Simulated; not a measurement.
Species: hydrogen bromide with 1 H2O, sum formula H3OBr, net charge 0, singlet state. 
Geometry from a B3LYP-D3(BJ)/def2-TZVP optimisation:
```xyz
5

Br     0.4565     0.1202     0.6056
H     -0.4540    -0.0354    -0.5094
O     -1.5616    -0.3349    -1.9876
H     -1.9548    -1.2148    -1.9690
H     -1.0751    -0.2783    -2.8179
```

Total electronic energies in hartree. Correlated levels leave the core frozen unless marked. No spin-orbit coupling. The frozen core is the preceding noble-gas configuration, with the filled d and f shells of earlier blocks. No relativistic terms. Basis-set limits of correlation are two-point, X^-3; Hartree-Fock from the larger set. The bracket is a focal-point correction in the basis named.

```tsv
level	program	energy (Eh)
HF/cc-pVDZ	unnamed code	-2649.00429
HF/aug-cc-pVTZ	unnamed code	-2649.11195
BHLYP/def2-TZVPD	unnamed code	-2651.17795
r2SCANh/def2-TZVPD	unnamed code	-2651.16738
r2SCAN0-D4/def2-TZVPD	unnamed code + dftd4	-2651.16013
CAM-B3LYP/def2-TZVPD	unnamed code	-2651.33049
B2GP-PLYP-D3(BJ)/def2-TZVPD	unnamed code + dftd3	-2650.59817
B2GP-PLYP-D4/def2-TZVPD	unnamed code + dftd4	-2650.59784
RI-MP2/def2-TZVPPD	unnamed code	-2649.51208
RI-MP2/CBS(cc-pVTZ,cc-pVQZ)	unnamed code	-2649.6286
CCSD/6-31G*	unnamed code	-2649.03375
CCSD(T)/aug-cc-pVDZ	unnamed code	-2649.40834
CCSD(T)/def2-TZVPP	unnamed code	-2649.54582
RI-MP2/CBS(aug-cc-pVTZ,aug-cc-pVQZ)+[CCSD(T)-MP2]/aug-cc-pVTZ	unnamed code	-2649.6684
CCSD(T)/CBS(cc-pVTZ,cc-pVQZ)	unnamed code	-2649.6654
```

Totals of different functionals don't rank their quality; only differences between species are comparable.
